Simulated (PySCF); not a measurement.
PySCF was given this input:
```python
from pyscf import gto, scf, dft, solvent

mol = gto.Mole()
mol.atom = '''
    C     1.78991447   -1.10307186    0.05265901
    Ge    0.04639809   -0.15158912    0.18556666
    C    -1.56585931   -1.04021026    0.94307027
    F     0.37931283    1.16066558    1.34760961
    Cl   -0.41112826    0.86369707   -1.61043203
    H     2.55320922   -0.40579348   -0.28083458
    H     1.71953641   -1.91882714   -0.65923802
    H     2.07105252   -1.49637176    1.02401214
    H    -2.36916300   -0.31358577    1.02525334
    H    -1.88614646   -1.85128415    0.29748338
    H    -1.34219377   -1.43243356    1.92967298
'''
mol.basis = '6-31g'
mol.verbose = 4
mol.build()

mf = dft.RKS(mol)
mf.xc = 'b3lyp'
mf = mf.ddCOSMO()
mf.with_solvent.eps = 7.4257
mf.kernel()
```

### Question
What does this run give for the Mulliken (on the basis functions themselves) charges in atom order, dipole moment, HOMO energy, total energy, nuclear repulsion energy, HOMO-LUMO gap?

### Answer

```yaml
Mulliken (on the basis functions themselves) charges in atom order: C1 -0.66, Ge2 0.90, C3 -0.66, F4 -0.45, Cl5 -0.30, H6 0.20, H7 0.19, H8 0.20, H9 0.20, H10 0.19, H11 0.20
dipole_moment: 4.77 D
HOMO energy: -8.27 eV
total_energy: -2716.6226 Eh
nuclear_repulsion_energy: 494.3003 Eh
HOMO-LUMO gap: 8.26 eV
```

### Question
Roughly what does it cost on one core?

### Answer
roughly 40 core-seconds.
